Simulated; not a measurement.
Values are calculated unless marked as measured or tabulated.
No49+, configuration [Kr] 4d10 4f7 (the NIST ground configuration).

Level of theory: Dirac Kohn-Sham, BLYP, spin-unpolarised, spherical densities, finite nucleus; open shells fill j = l - 1/2 first; Fermi nuclear charge, rms radius 5.9 fm (estimated from 0.836 A^(1/3) + 0.57 fm) (a radial shooting solver on a logarithmic mesh with Libxc functionals).

Energy parts (hartree):
| part | energy |
|---|---|
| total | -35213.6110 |
| kinetic | 46405.1505 |
| electron-nucleus | -89319.0491 |
| Hartree | 8192.7661 |
| exchange-correlation | -492.4784 |

Orbitals (lengths in bohr, moments of r in powers of bohr):
orbital  occ.  eigenvalue (hartree)  <1/r>       <r^4>
1s1/2       2             -5575.009  149.4   1.108e-07
2s1/2       2             -1149.730  38.81  0.00001416
2p1/2       2             -1117.350  38.93   7.766e-06
2p3/2       4             -878.7681  25.72  0.00001794
3s1/2       2             -357.8251  13.98   0.0004943
3p1/2       2             -342.7000  13.91   0.0004082
3p3/2       4             -285.7100  10.41   0.0007400
3d3/2       4             -262.1428  10.30   0.0004529
3d5/2       6             -251.3325  9.679   0.0005318
4s1/2       2             -148.7392  6.234    0.008382
4p1/2       2             -141.6859  6.147    0.008114
4p3/2       4             -124.5124  4.951     0.01302
4d3/2       4             -113.5527  4.810     0.01197
4d5/2       6             -110.3745  4.594     0.01345
4f5/2       6             -96.63433  4.402    0.009922
4f7/2       1             -95.66424  4.322     0.01044

The highest occupied level is 4f7/2 at -2603.2 eV. Summed over all electrons, <r^2> = 2.521 bohr^2, which gives a Langevin (diamagnetic) susceptibility term of -2 x 10^-6 cm^3/mol. The electron density at the nucleus is 1.446e+07 e/bohr^3. The density falls to 0.001 e/bohr^3 at r = 0.86 bohr. For comparison, the ionisation energy in NIST's Atomic Spectra Database is 2570 eV (theoretical). In exact Kohn-Sham theory the highest level is minus the ionisation energy, but local and semilocal functionals leave it too shallow, through self-interaction and a potential that decays too fast; potentials with the right tail come closer.

Beside tabulated values, note that spin-unpolarised runs miss the spin-polarisation part of the exchange energy of open shells.

Run time: the calculation behind this took 0.12 s of wall time on one thread (processor not recorded).
